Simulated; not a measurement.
`N[SiH2][SiH](O)S` + `N=C(F)S` → `N=C(F)S[SiH2]N` + `O[SiH2]S`  (cleavage of the Si–Si bond)

Program: an electronic-structure code. Geometries: PBE0-D4/def2-TZVP. ΔE: electronic, gas phase. CBS: MP2 limit from def2 TZ/QZ plus the TZ coupled-cluster correction, frozen cores. Functionals use def2-TZVPP. One conformer a species, not always the lowest.

```json
{"level": "r2SCAN-D4", "ΔE (kcal/mol)": "-17.9"}
{"level": "PBE0-D4", "ΔE (kcal/mol)": "-16.4"}
{"level": "ωB97X-V", "ΔE (kcal/mol)": "-18.3"}
{"level": "MP2/CBS(def2)", "ΔE (kcal/mol)": "-20.8"}
```

Question: What does CCSD(T)/CBS give? (Estimate.)

Answer: The calculation gave: -18.8 kcal/mol. The listed levels differ from it by 0.9, 2.4, 0.5, -2.0 kcal/mol.

Largest T1 diagnostic among the species: 0.014.

From PBE to PBE0 (25 % exact exchange), in def2-TZVPP and without D4, ΔE moves by −1.2 kcal/mol. The D4 term adds +0.9 kcal/mol with B3LYP and +0.5 kcal/mol with PBE0; it sums over pairs of atoms, weighted by their polarisabilities, and B3LYP, whose exchange is more repulsive, gets the larger term.

B3LYP here is the variant with VWN-RPA as its local correlation; programs differ in this.

CCSD(T)/CBS has its own doubt, a few kJ/mol and more with outer-core shells, so smaller differences from it don't rank the levels.

Wall-clock times of runs on species here (6 to 12 atoms): PBE0-D4/def2-TZVPP single point (4 runs), 1.2 to 5.5 s each; CCSD(T)/def2-TZVPP single point (4 runs), 12 s to 6.7 min each. They ran on 2 to 4 threads of various AMD EPYC and Arm Neoverse processors (where recorded). Some hosts were shared, and the program was a development build.
